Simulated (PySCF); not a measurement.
# Dipole moment and polarisability of `CC(C)([AsH2])[C@@H](F)C#N`

Species: C5H9AsFN.
Geometry (PBE0-D3(BJ)/def2-SVP, Å), atoms numbered from 1 in this order:
```xyz
17
C5H9AsFN angstrom
C     -1.0844    0.6686   -0.9520
C     -0.1124   -0.0332   -0.0053
C     -0.7943   -1.1924    0.7146
As     0.4604    1.3104    1.3749
C      1.0582   -0.5645   -0.8397
F      1.6950    0.4487   -1.5055
C      2.0466   -1.3168   -0.0510
N      2.8095   -1.9332    0.5613
H     -0.5912    1.4786   -1.5078
H     -1.9320    1.0953   -0.3959
H     -1.4907   -0.0478   -1.6868
H     -1.6599   -0.8299    1.2885
H     -0.1165   -1.7081    1.4120
H     -1.1664   -1.9376   -0.0098
H      1.4074    2.0646    0.4522
H      1.5850    0.4578    1.9504
H      0.6573   -1.2604   -1.6033
```

Level: CAM-B3LYP/def2-SVPD (PySCF), static field, nuclei fixed, core orbitals frozen in the response. The polarisability tensor in these axes (au):

```
x   95.56 -4.51  6.31
y   -4.51 96.25  2.77
z    6.31  2.77 91.27
```

Question: Diagonalise the tensor; give its mean and Δα, where Δα² is half the sum of the squared differences of the eigenvalues.

Answer: Principal values 84.65, 97.12 and 101.31 au; mean 94.36 au = 13.98 Å³ = 15.56 × 10⁻⁴⁰ C²·m²/J; Δα = 15.01 au (16 % of the mean).

Question: What is the dipole moment, and where does it point?

Answer: (-3.45, 0.41, -1.15) D, 3.66 D in size, pointing from the negative to the positive side. Measured along this direction, the outermost atoms are N8 at the negative end and H10 at the positive end.

Question: What are the principal values of the traceless quadrupole moment, Θ = ½Σq(3rr − r²1), about the centre of nuclear charge?

Answer: -13.07, 2.02, 11.05 D·Å. The values depend on the origin, since the dipole doesn't vanish. The electronic extent ⟨r²⟩ about the same centre is 1355 bohr², a root-mean-square distance of 2.08 Å for the 88 electrons.

Question: What molar refraction does this α imply?

Answer: Lorentz–Lorenz: R = (4π/3)N_A α = 2.5225 cm³/(mol·Å³) × 13.98 Å³ = 35.3 cm³/mol, in the limit of long wavelengths.

Question: Along which axes do the principal values lie, and how far do the nuclei extend along each?

Answer: Largest value along (0.79, -0.51, 0.35), where the nuclei span 5.60 Å; middle along (0.22, 0.77, 0.60), 3.95 Å; least along (-0.58, -0.39, 0.72), 4.44 Å. The strongest response lies along the longest span, while the other two are in reverse order.

Question: Find the Langevin capture rate constant for H3O+ (19.018 u) meeting this molecule (176.993 u), k = 2.342 × 10⁻⁹ cm³/s × √(α in Å³ / reduced mass in u).

Answer: The reduced mass is 17.17 u, so k = 2.11 × 10⁻⁹ cm³/s. The formula leaves out the permanent dipole, which adds to the capture rate.

One conformer (not necessarily the lowest) at the PBE0-D3(BJ)/def2-SVP geometry, without solvent, vibrations or thermal averaging. The calculation is non-relativistic, for arsenic too.

These values come from a run that also computed excited states. The run took about 1.6 min of CPU time (one thread, shared machine).
